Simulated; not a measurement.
Species: Cl3+. Configuration: [Ne] 3s2 3p1 4p1 (not the ground configuration). Method: Dirac Kohn-Sham, PBE, spin-unpolarised, spherical densities, finite nucleus; open shells are shared between the two j in proportion to 2j + 1; Fermi nuclear charge, rms radius 3.3654 fm; computed with a radial shooting solver on a logarithmic mesh with Libxc functionals.

Radial electron density D(r) = 4 pi r^2 rho(r):

```
   r/bohr * D(r) (the largest magnitude, 19.7, reaches the edge; | marks zero)
 0.004378 | *
 0.004976 | *
 0.005701 |  *
 0.006479 |   *
 0.007364 |    *
 0.008437 |     *
 0.009589 |       *
   0.0109 |         *
  0.01239 |           *
  0.01419 |              *
  0.01613 |                 *
  0.01833 |                    *
    0.021 |                        *
  0.02387 |                            *
  0.02713 |                                 *
  0.03108 |                                      *
  0.03533 |                                          *
  0.04015 |                                               *
    0.046 |                                                  *
  0.05228 |                                                     *
  0.05942 |                                                      *
  0.06808 |                                                      *
  0.07737 |                                                    *
  0.08794 |                                                *
   0.1007 |                                            *
   0.1145 |                                        *
   0.1301 |                                     *
   0.1491 |                                    *
   0.1695 |                                     *
   0.1926 |                                       *
   0.2189 |                                            *
   0.2508 |                                                 *
    0.285 |                                                    *
    0.324 |                                                     *
   0.3712 |                                                  *
   0.4218 |                                            *
   0.4794 |                                    *
   0.5493 |                          *
   0.6243 |                  *
   0.7096 |            *
   0.8129 |         *
   0.9239 |       *
     1.05 |       *
    1.203 |       *
    1.367 |      *
    1.554 |     *
     1.78 |   *
    2.024 |  *
      2.3 | *
    2.635 |*
    2.995 |*
    3.404 |*
    3.869 |*
    4.432 |*
    5.037 *
    5.725 *
    6.559 *
    7.455 *
    8.473 *
```

D(r) has 3 maxima, at r = 0.0618, 0.314, 1.08 bohr, and minima at 0.152, 1.03 bohr, inside which lie 2.17, 10.63 electrons.

Run time: the calculation behind this took 0.12 s of wall time on one thread (processor not recorded).
